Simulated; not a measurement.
Neutral radon, 86 electrons, occupied as [Rn]. Calculated with a radial shooting solver on a logarithmic mesh with Libxc functionals: non-relativistic Kohn-Sham, exchange-only PBE, spin-polarised, spherical densities, point nucleus; relativity is left out, which matters for an element this heavy.

Unscreened Slater integrals over Kohn-Sham orbitals (eV). They are taken over the spin-up orbitals.

\begin{tabular}{lr}
integral & value \\ \hline
F0(6p,6p) & 9.5894 \\
F2(6p,6p) & 5.1283 \\
F0(6p,6s) & 10.442 \\
G1(6p,6s) & 6.9020 \\
F0(6p,5d) & 12.041 \\
F2(6p,5d) & 3.4616 \\
G1(6p,5d) & 0.97585 \\
G3(6p,5d) & 0.91842 \\
F0(6p,5p) & 12.228 \\
F2(6p,5p) & 2.9275 \\
G0(6p,5p) & 0.47311 \\
G2(6p,5p) & 0.64705 \\
F0(6s,6s) & 11.609 \\
F0(6s,5d) & 14.116 \\
G2(6s,5d) & 1.7059 \\
F0(6s,5p) & 14.410 \\
G1(6s,5p) & 0.94211 \\
F0(5d,5d) & 23.054 \\
F2(5d,5d) & 12.205 \\
F4(5d,5d) & 8.2538 \\
F0(5d,5p) & 24.726 \\
F2(5d,5p) & 12.998 \\
G1(5d,5p) & 16.386 \\
G3(5d,5p) & 10.296 \\
F0(5p,5p) & 26.881 \\
F2(5p,5p) & 14.557 \\
\end{tabular}

The run behind this took 0.41 s on one thread (processor not recorded).
